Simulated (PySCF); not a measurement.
CH₃Se, charge -1, singlet, geometry from GFN2-xTB (a state made from the parent by changing its charge) (in this run its highest filled SCF level lies above zero, so its values depend strongly on the basis, on diffuse functions most of all); B3LYP/cc-pVDZ in PySCF.

Input for PySCF:
```python
from pyscf import gto, scf, dft

mol = gto.M(
    atom='''
C    -1.512296    0.017959   -0.021218
Se    0.431305   -0.005122    0.006051
H    -1.859641   -0.610340   -0.838325
H    -1.849433    1.041660   -0.167659
H    -1.881503   -0.364932    0.927545
''',
    basis='cc-pvdz',
    charge=-1,
    spin=0,
    verbose=4,
)

mf = dft.RKS(mol)
mf.xc = 'b3lyp'
mf.kernel()
mf.analyze()
```

**Question.** Write the output that PySCF gives for this input, abridged.

**Answer.** 
```
PySCF version 2.14.0

[INPUT] verbose = 4
[INPUT] num. atoms = 5
[INPUT] num. electrons = 44
[INPUT] charge = -1
[INPUT] spin (= nelec alpha-beta = 2S) = 0
[INPUT] symmetry False subgroup None
[INPUT] Mole.unit = angstrom
[INPUT] Symbol           X                Y                Z      unit          X                Y                Z       unit  Magmom
[...]
nuclear repulsion = 86.638077533205
number of shells = 20
number of NR pGTOs = 124
number of NR cGTOs = 56
basis = cc-pvdz
ecp = {}

******** <class 'pyscf.dft.rks.RKS'> ********
method = RKS
initial guess = minao
damping factor = 0
level_shift factor = 0
DIIS = <class 'pyscf.scf.diis.CDIIS'>
diis_start_cycle = 1
diis_space = 8
diis_damp = 0
SCF conv_tol = 1e-09
SCF conv_tol_grad = None
SCF max_cycles = 50
direct_scf = True
direct_scf_tol = 1e-13
XC library pyscf.dft.libxc version 7.1.2
    S. Lehtola, C. Steigemann, M. J. T. Oliveira, and M. A. L. Marques,  SoftwareX 7, 1–5 (2018)
XC functionals = b3lyp
    P. J. Stephens, F. J. Devlin, C. F. Chabalowski, and M. J. Frisch,  J. Phys. Chem. 98, 11623 (1994)
radial grids:
    Treutler-Ahlrichs [JCP 102, 346 (1995); DOI:10.1063/1.469408] (M4) radial grids

becke partition: Becke, JCP 88, 2547 (1988); DOI:10.1063/1.454033
pruning grids: <function nwchem_prune>
grids dens level: 3
symmetrized grids: False
atomic radii adjust function: <function treutler_atomic_radii_adjust>
small_rho_cutoff = 0
Set gradient conv threshold to 3.16228e-05
Initial guess from minao.
tot grids = 63968
init E= -2440.53597403726
[...]
cycle= 1 E= -2441.420191626  delta_E= -0.884  |g|= 0.406  |ddm|= 1.93
[...]
cycle= 2 E= -2441.4361147955  delta_E= -0.0159  |g|= 0.404  |ddm|= 1.26
[...]
cycle= 3 E= -2441.48229831629  delta_E= -0.0462  |g|= 0.0438  |ddm|= 0.526
[...]
cycle= 4 E= -2441.48267560352  delta_E= -0.000377  |g|= 0.0319  |ddm|= 0.088
[...]
cycle= 5 E= -2441.48296175959  delta_E= -0.000286  |g|= 0.00176  |ddm|= 0.0289
[...]
cycle= 6 E= -2441.48296263904  delta_E= -8.79e-07  |g|= 0.00063  |ddm|= 0.00294
[...]
cycle= 7 E= -2441.4829627686  delta_E= -1.3e-07  |g|= 3.15e-05  |ddm|= 0.000689
[...]
cycle= 8 E= -2441.48296276893  delta_E= -3.32e-10  |g|= 4.91e-06  |ddm|= 4.47e-05
[...]
Extra cycle  E= -2441.48296276894  delta_E= -1.82e-12  |g|= 3.19e-06  |ddm|= 1.03e-05
converged SCF energy = -2441.48296276894
**** SCF Summaries ****
Total Energy =                       -2441.482962768936432
Nuclear Repulsion Energy =              86.638077533204978
One-electron Energy =                -3581.298740281628397
Two-electron Energy =                 1053.177699979487215
Two-electron Coulomb Energy =         1147.149487153136079
DFT Exchange-Correlation Energy =      -93.971787173648949
HOMO-LUMO gap [eV] =                     5.011026315260864
**** MO energy ****
[...]
 ** Mulliken pop on meta-lowdin orthogonal AOs  **
 ** Mulliken pop  **
 ** Mulliken atomic charges  **
charge of    0C =     -0.36652
charge of    1Se =     -0.82274
charge of    2H =      0.06309
charge of    3H =      0.06309
charge of    4H =      0.06309

WARN: System has nonzero charge -1; the dipole moment is origin-dependent.
Location of origin: [0. 0. 0.]

Dipole moment(X, Y, Z, Debye): -1.44882,  0.01721, -0.02032
```
